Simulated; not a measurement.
C₁₀H₂₄F₂HfN₆⁺, that is cis-HfF2(guanMe)2 with one electron fewer. Total charge 1; doublet. Geometry r2SCAN-D4/def2-SVP; atoms count from 1.

| atom | x (Å) | y (Å) | z (Å) |
| --- | --- | --- | --- |
| Hf1 | -1.008 | 0.022 | -1.714 |
| F2 | -2.912 | -0.120 | -1.964 |
| F3 | -0.300 | 0.193 | -3.497 |
| N4 | -0.940 | -1.001 | 0.325 |
| C5 | -1.022 | -0.633 | 1.710 |
| C6 | -0.345 | -2.133 | -0.133 |
| N7 | -0.029 | -3.210 | 0.631 |
| C8 | -0.874 | -3.653 | 1.734 |
| C9 | 1.119 | -4.060 | 0.344 |
| N10 | -0.111 | -2.000 | -1.454 |
| C11 | 0.189 | -3.084 | -2.362 |
| H12 | -0.196 | -1.051 | 2.312 |
| H13 | -1.975 | -0.954 | 2.169 |
| H14 | -1.005 | 0.467 | 1.783 |
| H15 | -1.837 | -3.131 | 1.718 |
| H16 | -1.079 | -4.729 | 1.609 |
| H17 | -0.389 | -3.507 | 2.714 |
| H18 | 1.818 | -3.549 | -0.327 |
| H19 | 0.829 | -5.028 | -0.097 |
| H20 | 1.646 | -4.260 | 1.291 |
| H21 | -0.182 | -2.816 | -3.362 |
| H22 | 1.274 | -3.258 | -2.466 |
| H23 | -0.286 | -4.028 | -2.046 |
| N24 | -1.195 | 2.027 | -0.761 |
| C25 | -2.124 | 3.123 | -0.913 |
| C26 | 0.076 | 2.140 | -0.325 |
| N27 | 0.602 | 3.197 | 0.343 |
| C28 | -0.195 | 4.036 | 1.229 |
| C29 | 1.981 | 3.632 | 0.147 |
| N30 | 0.755 | 1.008 | -0.649 |
| C31 | 2.003 | 0.615 | -0.059 |
| H32 | -1.610 | 4.068 | -1.155 |
| H33 | -2.738 | 3.283 | -0.010 |
| H34 | -2.823 | 2.880 | -1.726 |
| H35 | -1.125 | 3.527 | 1.506 |
| H36 | 0.381 | 4.210 | 2.152 |
| H37 | -0.432 | 5.016 | 0.783 |
| H38 | 2.427 | 3.124 | -0.716 |
| H39 | 2.603 | 3.461 | 1.041 |
| H40 | 1.980 | 4.713 | -0.070 |
| H41 | 2.048 | -0.487 | -0.033 |
| H42 | 2.868 | 0.940 | -0.666 |
| H43 | 2.135 | 1.010 | 0.963 |

In the def2 sets Hf takes a core potential; there is no spin–orbit coupling. Single mean-field runs in def2-TZVP are fitted with def2-universal-jkfit. The name describes the singlet; other states may take another shape.

Problem. Estimate the Mulliken populations of the heavy atoms from the PBE0/def2-TZVP orbitals of the program.

Solution. 
```tsv
atom	charge (e)	spin (α − β)	d electrons
Hf1	1.29	-0.05	1.60
F2	-0.41	0.00	–
F3	-0.41	0.00	–
N4	-0.29	0.34	–
C5	-0.32	-0.02	–
C6	0.29	-0.06	–
N7	-0.07	-0.01	–
C8	-0.33	0.00	–
C9	-0.34	0.00	–
N10	-0.31	0.21	–
C11	-0.33	-0.01	–
N24	-0.31	0.21	–
C25	-0.33	-0.01	–
C26	0.29	-0.06	–
N27	-0.07	-0.01	–
C28	-0.34	0.00	–
C29	-0.33	0.00	–
N30	-0.29	0.34	–
C31	-0.32	-0.02	–
```
Mulliken values depend strongly on the basis.

Problem. Where does the spin sit?

Solution. Summed by element: Hf -0.05, F 0.00, N 1.10, C -0.19, H 0.14, of 1 unpaired in all. Largest on single atoms: N30 0.34, N4 0.34, N24 0.21.

Problem. And the Mayer bond orders between heavy atoms (over 0.3)?

Solution. Hf1–F2 1.02 (1.93 Å); Hf1–F3 1.02 (1.93 Å); Hf1–N4 0.55 (2.28 Å); Hf1–N10 0.62 (2.23 Å); Hf1–N24 0.62 (2.23 Å); Hf1–N30 0.55 (2.28 Å); N4–C5 0.95 (1.44 Å); N4–C6 1.20 (1.36 Å); C6–N7 1.33 (1.36 Å); C6–N10 1.31 (1.35 Å); N7–C8 0.92 (1.46 Å); N7–C9 0.92 (1.46 Å); N10–C11 0.95 (1.45 Å); N24–C25 0.95 (1.44 Å); N24–C26 1.31 (1.35 Å); C26–N27 1.33 (1.36 Å); C26–N30 1.20 (1.36 Å); N27–C28 0.92 (1.46 Å); N27–C29 0.92 (1.46 Å); N30–C31 0.95 (1.44 Å).
